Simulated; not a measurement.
Problem. Valence configurations of Sg III (all share [Rn]). All-electron calculation, Dirac Kohn-Sham, LDA (Slater exchange, Perdew-Wang correlation), spin-unpolarised, spherical densities, finite nucleus; open shells fill j = l - 1/2 first; Fermi nuclear charge, rms radius 5.97 fm (estimated from 0.836 A^(1/3) + 0.57 fm). Program: a radial shooting solver on a logarithmic mesh with Libxc functionals. Order these by energy: 5f14 6d2.5 7s1.5; 5f12 6d3 7s1 7p2; 5f13.5 6d3 7s1 7p0.5; 5f13 6d2.5 7s1.5 7p1; 5f14 6d2 7s2; 5f13 6d3 7s2; 5f13 6d4 7s1; 5f13 6d3 7s1 7p1; 5f14 6d3 7s1; 5f14 6d2 7s1 7p1.

Solution. From the lowest, in eV above it: 5f14 6d2 7s2 0.000; 5f14 6d2.5 7s1.5 0.160; 5f14 6d3 7s1 0.452; 5f14 6d2 7s1 7p1 6.378; 5f13.5 6d3 7s1 7p0.5 16.043; 5f13 6d4 7s1 26.485; 5f13 6d3 7s2 26.828; 5f13 6d3 7s1 7p1 33.427; 5f13 6d2.5 7s1.5 7p1 33.928; 5f12 6d3 7s1 7p2 73.748. NIST lists [Rn] 5f14 6d3 7s1 as the ground configuration; this level of theory puts 5f14 6d2 7s2 lower, by 0.452 eV. The energies are those of spherical spin-averaged densities, not of single terms.

Cost: 10 timed runs behind this needed 0.2 to 0.21 s of wall time each (median 0.21 s), on one thread (processor not recorded).
